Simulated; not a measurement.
`BCCN` + NH₃ → `NCCN` + BH₃  (substitution at a C–B bond)

Program: an electronic-structure code. Geometries: PBE0-D4/def2-TZVP. ΔE: electronic, gas phase. CBS: MP2 limit from def2 TZ/QZ plus the TZ coupled-cluster correction, frozen cores. This one scheme is used for every species. DFT in def2-TZVPP. One conformer a species, not always the lowest.

CCSD(T)/CBS gives +0.83 eV.

Task: Another level gave +0.72 eV. Which?
A. PBE/def2-TZVPP
B. RPA@PBE/def2-TZVPP
C. SCS-MP2/def2-TZVPP
D. PBE-QIDH/def2-TZVPP

Result: B. RPA@PBE/def2-TZVPP 0.72, PBE 0.89, PBE-QIDH 0.83, SCS-MP2/def2-TZVPP 0.77 eV.

Largest T1 diagnostic among the species: 0.009.

Leaving LDA and LC-ωPBE aside and taking each functional with its dispersion term where it has one, the values, not all of them listed here, spread over 0.13 eV, from BHLYP-D4 to B97M-V. In def2-TZVPP, CCSD(T) changes the Hartree–Fock value by +0.10 eV (the triples alone add +0.01 eV) and MP2 changes it by +0.12 eV. At CCSD(T), def2-SVP lies −0.14 eV from the extrapolated value and def2-TZVPP −0.03 eV.

CCSD(T)/CBS has its own doubt, a few kJ/mol and more with outer-core shells, so smaller differences from it don't rank the levels.

Wall-clock times of runs on species here (4 to 12 atoms): PBE0-D4/def2-TZVPP single point (4 runs), 0.45 to 3 s each; PBE0-D4/def2-TZVP vibrational analysis (4 runs), 3.5 s to 2.6 min each. They ran on 2 to 4 threads of various AMD EPYC and Arm Neoverse processors (where recorded). Some hosts were shared, so the times are rough. The program was a development build.
